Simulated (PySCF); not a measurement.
Structure problem from calculated spectra and properties.

Formula: C4H12BN.

- UV, strongest line: among the 10 lowest singlet transitions: S6 at 8.14 eV (152 nm, f = 0.158) [TDDFT PBE0/def2-SVPD]
- 1H NMR: chemical shifts (computed TMS as zero) by class: 3.49 (2 H), 0.98 (6 H), 0.71 (4 H) ppm [GIAO KT2/pcSseg-1]
- Valence photoelectron: vertical ionisation energy: 9.73 eV [ΔSCF PBE0/def2-SVPD]
- 13C NMR: chemical shifts (computed TMS as zero) by class: 15.7 (2 C), 12.2 (2 C) ppm [GIAO KT2/pcSseg-1]
- XPS: B1s 195.0, C1s 289.7 (×2), C1s 290.3 (×2), N1s 404.9 eV [ΔSCF SCAN, pcX-2 on the ionised atom, pcseg-1 elsewhere, spin-free X2C]
- NMR, other nuclei: isotropic shieldings of nuclei other than C and H, by class: 58 (1 B), 159 (1 N) ppm [GIAO KT2/pcSseg-1]
- Dipole: 1.37 D [PBE0/def2-SVPD]
- Triplet: lowest triplet excitation (Tamm–Dancoff): 6.47 eV [TDA PBE0/def2-SVPD]
- Rotational structure: rotational constants A, B, C: 3.371, 2.853, 1.782 GHz [PBE0-D3(BJ)/def2-SVP]

Gas-phase values; electronic properties from PySCF, density fitting. Levels stand in brackets. The structure is a single PBE0-D3(BJ)/def2-SVP conformer in the gas phase; no vibrational or solvent corrections. NMR values are class means; diastereotopic atoms form classes of their own.

Q: Give a SMILES that accounts for the data.

A: 4 carbons fall into 2 classes; from least to most shielded: carbon bonded to B, C and 2 H (15.7 ppm, 2 C), carbon bonded to C and 3 H (12.2 ppm, 2 C). Hydrogen classes from least to most shielded: 2 H on a nitrogen bonded to B and 2 H (3.49 ppm), 6 H on 2 like atoms (carbon bonded to C and 3 H) (0.98 ppm), 4 H on 2 like atoms (carbon bonded to B, C and 2 H) (0.71 ppm, a mean of values up to 0.7 ppm apart in this geometry). The other shieldings belong to: 58 ppm, boron bonded to 2 C and N; 159 ppm, nitrogen bonded to B and 2 H. The core levels belong to: B1s 195.0 eV, boron bonded to 2 C and N; C1s 289.7 eV, carbon bonded to B, C and 2 H; C1s 290.3 eV, carbon bonded to C and 3 H; N1s 404.9 eV, nitrogen bonded to B and 2 H. One atom of each topological class was ionised and stands for its class. By its constants the optimised geometry is an asymmetric top. Structure: BEt2(NH2), `CCB(N)CC`. Computed isomers that give other values at the same levels: `CNBC(C)C` (rotational constant A: 6.722 GHz; this holds for the one conformer computed); `CB(C)N(C)C` (vertical ionisation energy: 8.82 eV); `[BH3-][NH2+]C1CCC1` (core binding energies: B1s 193.5, C1s 291.0 (×2), C1s 291.0, C1s 292.1, N1s 407.2 eV). The assignments are read from this structure; whether some other isomer fits the data as well wasn't checked.

Timing: 7 timed runs behind this (inputs of 18 atoms) took 27 s to 3.1 min of wall time each (median 68 s), on one thread of Arm Neoverse V1 (where recorded). For example: KT2/pcSseg-1 NMR shielding, 27 s; PBE0-D3(BJ)/def2-SVP geometry optimisation (2 runs), 68 s to 1.9 min each; TDDFT PBE0/def2-SVPD (2 runs), 62 s to 3.1 min each. The times give a sense of scale, and aren't a controlled comparison. Some hosts were shared with other jobs, which can slow a run.
